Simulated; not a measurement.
Basis sets compared for trans-PdMe(PMe3)2F (C₇H₂₁FP₂Pd). Total charge 0; singlet. Geometry PBE-D4/def2-SVP. The program on 6 threads of Intel Xeon on a shared host; times are rough, and most runs start from earlier orbitals.

```tsv
atom	x (Å)	y (Å)	z (Å)
Pd1	-0.217	-0.046	0.031
C2	-2.256	-0.130	-0.026
H3	-2.705	0.096	0.964
H4	-2.631	-1.125	-0.345
H5	-2.628	0.627	-0.753
P6	-0.058	1.705	1.498
C7	-1.497	2.575	2.249
C8	0.995	1.189	2.912
C9	0.947	3.019	0.698
H10	-1.173	3.409	2.904
H11	-2.091	1.854	2.844
H12	-2.146	2.970	1.443
H13	0.452	0.456	3.540
H14	1.864	0.687	2.441
H15	1.321	2.049	3.532
H16	1.809	2.475	0.263
H17	0.369	3.492	-0.119
H18	1.284	3.792	1.418
F19	1.866	0.079	0.067
P20	0.198	-1.722	-1.472
C21	1.169	-1.006	-2.858
C22	1.381	-2.906	-0.715
C23	-1.095	-2.762	-2.270
H24	1.612	-1.785	-3.512
H25	1.961	-0.408	-2.365
H26	0.529	-0.330	-3.458
H27	2.149	-2.260	-0.245
H28	0.873	-3.494	0.074
H29	1.833	-3.589	-1.462
H30	-1.655	-3.312	-1.489
H31	-1.810	-2.110	-2.809
H32	-0.652	-3.488	-2.981
```

In the def2 sets Pd takes a core potential; there is no spin–orbit coupling.

Binding counts from free atoms (Pd singlet, C triplet, H doublet, P quartet, F doublet) in the same basis, without a counterpoise term.

```json
{"level": "PBE-D4/def2-SVP", "functions": "284", "energy (Eh)": "-1188.6598", "HOMO (eV)": "-4.46", "LUMO (eV)": "-0.85", "binding per atom (eV)": "3.88", "wall time": "6 s"}
{"level": "PBE0-D4/def2-SVP", "functions": "284", "energy (Eh)": "-1188.7417", "HOMO (eV)": "-6.04", "LUMO (eV)": "0.08", "binding per atom (eV)": "3.82", "wall time": "11 s"}
```

(1) Estimate the rows for PBE-D4/def2-TZVP, PBE0-D4/def2-TZVP (with forces).

Results:

(1) 
```
                          level  functions  energy (Eh)  HOMO (eV)  LUMO (eV)  binding per atom (eV)  wall time
               PBE-D4/def2-TZVP        488   -1189.3720      -4.68      -1.07                   3.87       10 s
PBE0-D4/def2-TZVP (with forces)        488   -1189.4394      -6.15      -0.12                   3.81       37 s
```
